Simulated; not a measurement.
Ir, configuration [Xe] 4f14 5d7 5f2 (not the ground configuration).

All-electron calculation, Dirac Kohn-Sham, PBE, spin-unpolarised, spherical densities, point nucleus; open shells fill j = l - 1/2 first. Program: a radial shooting solver on a logarithmic mesh with Libxc functionals.

Energy parts (hartree):
| part | energy |
|---|---|
| total | -17857.2664 |
| kinetic | 20357.0251 |
| electron-nucleus | -44794.6095 |
| Hartree | 6928.8974 |
| exchange-correlation | -348.5793 |

Orbitals (lengths in bohr, moments of r in powers of bohr):
orbital	occ.	eigenvalue (hartree)	<r^2>	small-component weight
1s1/2	2	-2794.151	0.0004193	8.51e-02
2s1/2	2	-488.7552	0.006358	1.94e-02
2p1/2	2	-468.1441	0.004517	1.95e-02
2p3/2	4	-408.3228	0.005710	1.74e-02
3s1/2	2	-114.6265	0.04137	6.44e-03
3p1/2	2	-105.4069	0.03783	6.39e-03
3p3/2	4	-92.30836	0.04431	5.79e-03
3d3/2	4	-76.94233	0.03413	5.68e-03
3d5/2	6	-74.11236	0.03590	5.52e-03
4s1/2	2	-24.78275	0.2023	2.16e-03
4p1/2	2	-20.89463	0.2074	2.06e-03
4p3/2	4	-17.79679	0.2411	1.84e-03
4d3/2	4	-11.43110	0.2578	1.64e-03
4d5/2	6	-10.85616	0.2701	1.58e-03
5s1/2	2	-4.01376	1.077	5.18e-04
5p1/2	2	-2.79546	1.284	4.37e-04
4f5/2	6	-2.76204	0.3462	1.19e-03
4f7/2	8	-2.64743	0.3566	1.17e-03
5p3/2	4	-2.29759	1.534	3.71e-04
5d3/2	4	-0.70220	2.994	1.98e-04
5d5/2	3	-0.65411	3.212	1.85e-04
6s1/2	0	-0.57105	7.494	7.87e-05
6p1/2	0	-0.34030	11.23	5.23e-05
6p3/2	0	-0.29285	13.48	4.42e-05
5f5/2	2	-0.02256	125.2	2.70e-06
5f7/2	0	-0.02255	125.2	2.70e-06

The highest occupied level is 5f5/2 at -0.614 eV. The configuration is held as typed, so some empty levels lie below it. Summed over all electrons, <r^2> = 292.9 bohr^2, which gives a Langevin (diamagnetic) susceptibility term of -232 x 10^-6 cm^3/mol.

Time and hardware: the calculation behind this took 0.2 s of wall time on one thread (processor not recorded).
